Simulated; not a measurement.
Consider the isomerisation: `C[Si](F)([SiH3])S` → `C[SiH2]S[SiH2]F`.

Calculated with an electronic-structure code (gas phase, PBE0-D4/def2-TZVP geometries, no zero-point term in ΔE). CCSD(T)/CBS adds triple-zeta CCSD(T) − MP2 to the extrapolated MP2 energy (def2 sets, frozen cores). DFT in def2-TZVPP. B3LYP here is the variant with VWN-RPA as its local correlation; programs differ in this. One conformer a species, not always the lowest.

```
             level  ΔE (kJ/mol)
         r2SCAN-D4        -56.2
           PBE0-D4        -52.5
          B3LYP-D4        -56.0
              PBE0        -52.4
             B3LYP        -55.5
    MP2/def2-TZVPP        -69.6
SCS-MP2/def2-TZVPP        -68.5
     HF/def2-QZVPP        -69.8
```

Problem. What does CCSD(T)/CBS give? (Best estimate.)

Solution. The calculation gave: -61.6 kJ/mol. The listed levels differ from it by 5.4, 9.1, 5.6, 9.2, 6.1, -8.0, -6.9, -8.2 kJ/mol.

Largest T1 diagnostic among the species: 0.012.

From PBE to PBE0 (25 % exact exchange), in def2-TZVPP and without D4, ΔE moves by −5.7 kJ/mol.

CCSD(T)/CBS has its own doubt, a few kJ/mol and more with outer-core shells, so smaller differences from it don't rank the levels.

Wall times of runs on species here (12 atoms): PBE0-D4/def2-TZVPP single point (2 runs), 3.8 to 4.2 s each; CCSD(T)/def2-TZVPP single point (2 runs), 3 to 3.6 min each. They ran on 4 threads of Arm Neoverse V2 (where recorded). Some hosts were shared, and the program was a development build.
